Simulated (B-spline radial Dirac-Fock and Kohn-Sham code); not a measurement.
**2s emission of Rf⁴⁺**

System: Rf⁴⁺, [Rn] 5f14 (predicted ground configuration).

The run's input, task.json:

```json
{"items": [{
  "Z": 104,
  "q": 4,
  "cfg": [[1, 0, 2], [2, 0, 2], [2, 1, 6], [3, 0, 2], [3, 1, 6], [3, 2, 10], [4, 0, 2], [4, 1, 6], [4, 2, 10], [4, 3, 14], [5, 0, 2], [5, 1, 6], [5, 2, 10], [5, 3, 14], [6, 0, 2], [6, 1, 6]],
  "A": 267,
  "rrms": 5.9532,
  "do": ["binding", "quiet", "decay"],
  "holes": ["K", "L1", "L2", "L3", "M1", "M2", "M3", "M4", "M5", "N1", "N2", "N3", "N4", "N5", "N6", "N7"]
}]}
```

Command: `python xray_run.py task.json out`

The computed values come from a B-spline atomic structure program: a relativistic independent-particle model: LDA orbitals of the hole state, radiative multipoles to third order, Auger rates from the Coulomb interaction with a continuum orbital, Dirac-Fock energies.

```
 line  multipole  energy (eV)  rate (s⁻¹)  share (%)
L1-L3         E1       8105.5    7.93e+14       11.1
L1-M2         E1      23245.9    2.64e+15       37.0
L1-M3         E1      24946.0    1.53e+15       21.5
L1-M4         E2      25648.6    1.58e+14       2.21
L1-M5         E2      25961.3    2.32e+14       3.26
L1-N2         E1      28924.6    7.35e+14       10.3
L1-N3         E1      29397.8    5.34e+14       7.49
L1-N4         E2      29734.9    2.96e+13      0.415
L1-N5         E2      29816.9    4.79e+13      0.671
L1-N6         E3      30261.9    7.95e+11     0.0111
L1-N7         E3      30284.5    9.51e+11     0.0133
L1-O2         E1      30523.9    2.02e+14       2.83
L1-O3         E1      30648.2    1.51e+14       2.11
L1-O4         E2      30785.1    6.31e+12     0.0884
L1-O5         E2      30803.5    1.03e+13      0.145
L1-P2         E1      30928.2    3.73e+13      0.523
L1-P3         E1      30950.7    2.54e+13      0.357
```

The listed lines hold 100.0 % of the radiative rate. The radiative width is 4.70 eV in the length form and 4.74 eV in the velocity form; the two differ because the transition energies are not eigenvalue differences of the potential that gave the orbitals.
